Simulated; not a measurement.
System: trihydroxy(methyl)silane, CH6O3Si, charge 0, multiplicity 1. SMILES: C[Si](O)(O)O

Atoms: C1, Si2, O3, O4, O5, H6, H7, H8, H9, H10, H11. Bonds: C1-Si2, C1-H6, C1-H7, C1-H8, Si2-O3, Si2-O4, Si2-O5, O3-H9, O4-H10, O5-H11.

Optimised bond lengths (Å) and angles (degrees) at several levels: HF/def2-TZVP with the program; PBE/def2-TZVP with the program; r2SCAN/def2-TZVP with the program; PBE0/def2-TZVP with the program; wB97X-V/def2-TZVP with the program.

```json
[
 {"coordinate": "C1-Si2", "HF/def2-TZVP": "1.854", "PBE/def2-TZVP": "…", "r2SCAN/def2-TZVP": "1.847", "PBE0/def2-TZVP": "1.848", "wB97X-V/def2-TZVP": "1.850"},
 {"coordinate": "C1-H6", "HF/def2-TZVP": "1.086", "PBE/def2-TZVP": "…", "r2SCAN/def2-TZVP": "1.093", "PBE0/def2-TZVP": "1.093", "wB97X-V/def2-TZVP": "1.094"},
 {"coordinate": "C1-H7", "HF/def2-TZVP": "1.085", "PBE/def2-TZVP": "…", "r2SCAN/def2-TZVP": "1.092", "PBE0/def2-TZVP": "1.092", "wB97X-V/def2-TZVP": "1.094"},
 {"coordinate": "Si2-O3", "HF/def2-TZVP": "1.630", "PBE/def2-TZVP": "…", "r2SCAN/def2-TZVP": "1.650", "PBE0/def2-TZVP": "1.648", "wB97X-V/def2-TZVP": "1.651"},
 {"coordinate": "Si2-O4", "HF/def2-TZVP": "1.622", "PBE/def2-TZVP": "…", "r2SCAN/def2-TZVP": "1.641", "PBE0/def2-TZVP": "1.639", "wB97X-V/def2-TZVP": "1.642"},
 {"coordinate": "Si2-O5", "HF/def2-TZVP": "1.621", "PBE/def2-TZVP": "…", "r2SCAN/def2-TZVP": "1.639", "PBE0/def2-TZVP": "1.638", "wB97X-V/def2-TZVP": "1.641"},
 {"coordinate": "O3-H9", "HF/def2-TZVP": "0.940", "PBE/def2-TZVP": "…", "r2SCAN/def2-TZVP": "0.960", "PBE0/def2-TZVP": "0.957", "wB97X-V/def2-TZVP": "0.959"},
 {"coordinate": "O5-H11", "HF/def2-TZVP": "0.940", "PBE/def2-TZVP": "…", "r2SCAN/def2-TZVP": "0.962", "PBE0/def2-TZVP": "0.959", "wB97X-V/def2-TZVP": "0.960"},
 {"coordinate": "Si2-C1-H6", "HF/def2-TZVP": "111.2", "PBE/def2-TZVP": "111.3", "r2SCAN/def2-TZVP": "111.3", "PBE0/def2-TZVP": "111.2", "wB97X-V/def2-TZVP": "111.2"},
 {"coordinate": "Si2-C1-H7", "HF/def2-TZVP": "110.5", "PBE/def2-TZVP": "110.3", "r2SCAN/def2-TZVP": "110.4", "PBE0/def2-TZVP": "110.3", "wB97X-V/def2-TZVP": "110.3"},
 {"coordinate": "Si2-C1-H8", "HF/def2-TZVP": "111.0", "PBE/def2-TZVP": "…", "r2SCAN/def2-TZVP": "111.1", "PBE0/def2-TZVP": "110.9", "wB97X-V/def2-TZVP": "110.9"},
 {"coordinate": "H6-C1-H7", "HF/def2-TZVP": "107.7", "PBE/def2-TZVP": "107.7", "r2SCAN/def2-TZVP": "107.5", "PBE0/def2-TZVP": "107.7", "wB97X-V/def2-TZVP": "107.8"},
 {"coordinate": "H6-C1-H8", "HF/def2-TZVP": "108.1", "PBE/def2-TZVP": "108.3", "r2SCAN/def2-TZVP": "108.1", "PBE0/def2-TZVP": "108.3", "wB97X-V/def2-TZVP": "108.3"}
]
```

Question: Complete the blanks.

Answer: 
- C1-Si2, PBE/def2-TZVP: 1.860
- C1-H6, PBE/def2-TZVP: 1.100
- C1-H7, PBE/def2-TZVP: 1.099
- Si2-O3, PBE/def2-TZVP: 1.667
- Si2-O4, PBE/def2-TZVP: 1.657
- Si2-O5, PBE/def2-TZVP: 1.656
- O3-H9, PBE/def2-TZVP: 0.969
- O5-H11, PBE/def2-TZVP: 0.970
- Si2-C1-H8, PBE/def2-TZVP: 110.8
